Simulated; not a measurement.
All-electron atom: Ra2+ in [Rn]. All-electron calculation, non-relativistic Kohn-Sham, LDA (Slater exchange, Perdew-Wang correlation), spin-polarised, spherical densities, point nucleus; relativity is left out, which matters for an element this heavy. Program: a radial shooting solver on a logarithmic mesh with Libxc functionals.

Radial electron density D(r) = 4 pi r^2 rho(r):

| r (bohr) | D(r) (e/bohr) |
|---|---|
| 0.0007693 | 3.185 |
| 0.0008955 | 4.222 |
| 0.001034 | 5.495 |
| 0.001204 | 7.228 |
| 0.001402 | 9.462 |
| 0.001619 | 12.15 |
| 0.001885 | 15.71 |
| 0.002176 | 19.91 |
| 0.002534 | 25.34 |
| 0.002926 | 31.55 |
| 0.003406 | 39.30 |
| 0.003966 | 48.30 |
| 0.00458 | 57.86 |
| 0.005332 | 68.80 |
| 0.006158 | 79.51 |
| 0.007168 | 90.53 |
| 0.008345 | 100.4 |
| 0.009638 | 107.7 |
| 0.01122 | 112.6 |
| 0.01296 | 114.0 |
| 0.01508 | 112.4 |
| 0.01756 | 108.9 |
| 0.02028 | 105.9 |
| 0.02361 | 105.8 |
| 0.02727 | 110.8 |
| 0.03174 | 122.1 |
| 0.03666 | 136.9 |
| 0.04268 | 152.1 |
| 0.04968 | 161.3 |
| 0.05738 | 160.9 |
| 0.0668 | 151.8 |
| 0.07714 | 141.4 |
| 0.08981 | 137.0 |
| 0.1046 | 143.1 |
| 0.1207 | 152.8 |
| 0.1406 | 154.7 |
| 0.1623 | 141.4 |
| 0.189 | 117.3 |
| 0.2183 | 100.4 |
| 0.2541 | 99.75 |
| 0.2958 | 109.6 |
| 0.3416 | 111.4 |
| 0.3977 | 94.92 |
| 0.4593 | 68.63 |
| 0.5347 | 45.33 |
| 0.6225 | 34.93 |
| 0.7189 | 32.86 |
| 0.8369 | 30.28 |
| 0.9665 | 24.22 |
| 1.125 | 16.45 |
| 1.31 | 10.79 |
| 1.513 | 8.135 |
| 1.761 | 6.786 |
| 2.034 | 5.533 |
| 2.368 | 3.847 |
| 2.734 | 2.264 |
| 3.183 | 1.037 |
| 3.706 | 0.3697 |
| 4.28 | 0.1077 |
| 4.982 | 0.02167 |
| 5.754 | 0.003438 |
| 6.699 | 0.0003348 |

D(r) has 4 maxima, at r = 0.0129, 0.0530, 0.133, 0.323 bohr, and minima at 0.0220, 0.0884, 0.236 bohr, inside which lie 1.91, 11.40, 30.76 electrons.

Cost: the calculation behind this needed 0.28 s of wall time on one thread (processor not recorded).
